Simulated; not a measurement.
Dispersion coefficients C6 (hartree bohr^6) between ground-configuration atoms and ions, from the Casimir-Polder integral (3/pi) of alpha_A(iw) alpha_B(iw). All-electron calculation, scalar-relativistic Kohn-Sham, LDA (Slater exchange, Perdew-Wang correlation), spin-polarised, spherical densities, finite nucleus; open shells are filled with parallel spins first (spin-orbit coupling, left out, can overturn this in heavy ions); Fermi nuclear charge, rms radius of each element as measured or else 0.836 A^(1/3) + 0.57 fm. Program: a radial shooting solver on a logarithmic mesh with Libxc functionals. Response by self-consistent Sternheimer equations with the Hartree and adiabatic LDA kernel, the relativistic mass of each level held fixed and spin-orbit coupling left out. For heavy and open-shell atoms this level of theory can miss by tens of per cent.

\begin{tabular}{lrrrrr}
C6 & No+ & Ra+ & Ta3+ & As+ & Ag+ \\ \hline
No+ & 341.7 &  &  &  &  \\
Ra+ & 587.3 & 1057 &  &  &  \\
Ta3+ & 101.5 & 158.9 & 36.85 &  &  \\
As+ & 179.5 & 296.8 & 57.11 & 99.35 &  \\
Ag+ & 138.3 & 219.8 & 48.52 & 77.72 & 64.57 \\
\end{tabular}

Static polarisabilities (bohr^3): No+ ([Rn] 5f14 7s1) 41.62, Ra+ ([Rn] 7s1) 94.72, Ta3+ ([Xe] 4f14 5d2) 7.435, As+ ([Ar] 3d10 4s2 4p2) 16.43, Ag+ ([Kr] 4d10) 10.74. The combination rule 2 Ca Cb / ((alpha_b/alpha_a) Ca + (alpha_a/alpha_b) Cb) gives 130.4 for No+-Ag+, against 138.3 from the integral.

Cost: 5 timed runs behind this took 1.9 to 4.7 s of wall time each (median 3.2 s), on one thread (processor not recorded).
